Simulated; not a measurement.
Values are calculated unless marked as measured or tabulated.
Yb64+, 6 electrons, occupied as [He] 2s2 2p2 (the NIST ground configuration). Level of theory: scalar-relativistic Kohn-Sham, r2SCAN, spin-unpolarised, spherical densities, finite nucleus; meta-GGA in the generalised Kohn-Sham scheme; Fermi nuclear charge, rms radius 5.3108 fm (a radial shooting solver on a logarithmic mesh with Libxc functionals).

Normalised radial functions P(r) = r R(r), r in bohr:

r               2s       3p
0.0007966   0.5014   0.0064
0.001097    0.6453   0.0109
0.001523    0.8276   0.0190
0.002097    1.0412   0.0326
0.002888    1.2862   0.0558
0.003977    1.5477   0.0950
0.005477    1.7922   0.1604
0.007543    1.9579   0.2669
0.01039     1.9471   0.4334
0.01431     1.6298   0.6782
0.0197      0.8776   1.0038
0.02713    -0.3509   1.3646
0.03766    -1.9184   1.6245
0.05186    -3.2439   1.5025
0.07142    -3.7063   0.7177
0.09836    -2.9992  -0.7306
0.1355     -1.6278  -2.1766
0.1865     -0.5294  -2.5728
0.2569     -0.0870  -1.6964
0.3538     -0.0057  -0.5790
0.4872     -0.0001  -0.0850

2s: eigenvalue -16384.2 eV, 1 radial node at r = 0.0250 bohr, <r> = 0.0804 bohr, 90 % of the charge inside 0.124 bohr. 3p (empty): eigenvalue -6570.9 eV, 1 radial node at r = 0.0848 bohr, <r> = 0.183 bohr, 90 % of the charge inside 0.270 bohr.

Timing: the run behind this needed 0.03 s (wall time) on one thread of Arm Neoverse V2. The host was shared with other jobs.
